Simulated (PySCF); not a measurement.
From one molecule to another.

First species: nitrosyl chloride, ClNO.
Bonds: O1–N2 (double), N2–Cl3.

Second species: C6H2NO3 (charge -1).
SMILES: `N#CC1=CC=C(C(=O)[O-])O1`

Levels: wB97X-D/def2-SVPD for HOMO energy, LUMO energy, HOMO–LUMO gap, static isotropic polarisability and electronic spatial extent ⟨r²⟩ about the centre of nuclear charge; TDDFT wB97X-D/def2-SVPD for lowest singlet excitation; TDA wB97X-D/def2-SVPD for lowest triplet excitation (Tamm–Dancoff); GFN2-xTB for rotational constant A and rotational constant C. Geometries: GFN2-xTB. All species are isolated and taken at one optimised geometry, non-relativistic unless stated. Electronic properties by PySCF.

The conformers computed, where there is a choice (atom-mapped SMILES and torsion angles):
- `[N:1]#[C:2][c:3]1[cH:4][cH:5][c:6]([C:7](=[O:8])[O-:9])[o:10]1`: C5–C6–C7–O8 180°

**Question.** Which has the higher LUMO energy?

**Answer.** The second: 3.62 eV against -1.77 eV, a difference of 5.39 eV.

**Question.** Which of the two has the higher HOMO–LUMO gap, and by how much?

**Answer.** The first: 8.74 eV against 8.20 eV, a difference of 0.54 eV.

**Question.** Which of the two has the higher ⟨r²⟩, and by how much?

**Answer.** The second: 1569 bohr² against 200 bohr², a difference of 1369 bohr².

**Question.** Which has the higher T1 energy?

**Answer.** The second: 3.27 eV against 1.74 eV, a difference of 1.53 eV.

**Question.** Which of the two has the higher rotational constant C, and by how much?

**Answer.** The first: 6.036 GHz against 0.660 GHz, a difference of 5.376 GHz.

**Question.** Which has the higher S1 energy?

**Answer.** The second: 4.18 eV against 2.63 eV, a difference of 1.55 eV.

**Question.** Which of the two has the higher rotational constant A, and by how much?

**Answer.** The first: 92.863 GHz against 3.896 GHz, a difference of 88.967 GHz.

**Question.** Which has the higher static isotropic polarisability?

**Answer.** The second: 94.8 au against 30.4 au, a difference of 64.4 au.

On the first: The vertical singlet–triplet gap S1 − T1 is 0.89 eV (TDDFT singlet less Tamm–Dancoff triplet; S1: HOMO→LUMO, weight 0.98; T1: HOMO→LUMO, weight 0.97). In wavenumbers S1 is 21200 cm⁻¹ (1 eV = 8065.54 cm⁻¹).

On the second: S1 lies 4.02 eV below the HOMO–LUMO gap; its leading configuration is HOMO→LUMO, weight 0.72. The polarisability is 14.05 Å³ as a volume (1 au = 0.148185 Å³), or 1.35 au for each of the 70 electrons.

Of two timed runs behind this (TDDFT wB97X-D/def2-SVPD; inputs of 3 to 12 atoms), the shorter took 2.2 s of wall time and the longer 42 s, on one thread of Intel Xeon 6975P-C (where recorded). Some hosts were shared with other jobs.
